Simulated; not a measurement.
The aim was a calculation of lutetium atom (Lu), doublet (typed; the unrestricted solution is spin-contaminated) (core potentials on Lu) with R2SCAN/def2-SV(P) run with an electronic-structure code.

Here is a job for the program.
Input:
```yaml
crystal:
  periodic: [false, false, false]
  atoms:
    - {symbol: Lu, position: [0.00000000, 0.00000000, 0.00000000]}
basis:
  gaussian:
    orbitals: def2-SV_P_.json
hamiltonian:
  xc: r2scan
magnetization: {spin_polarized: true, initial_magnetization: 1}
```
The basis file holds def2-SV(P) in the JSON format of the Basis Set Exchange.

Output, abridged:

```
Error: invalid value for `crystal.atoms`: an atom of a molecule in open space has symbol and position_ang alone
```

Q: Why isn't this the intended calculation, and what should change?

A: position was typed without its unit. The program stops before any SCF cycle: `Error: invalid value for 'crystal.atoms': an atom of a molecule in open space has symbol and position_ang alone`. Mend: position_ang.
Input:
```diff
   atoms:
-    - {symbol: Lu, position: [0.00000000, 0.00000000, 0.00000000]}
+    - {symbol: Lu, position_ang: [0.00000000, 0.00000000, 0.00000000]}
 basis:
```
The mended run converges to -1235.48003 Eh.
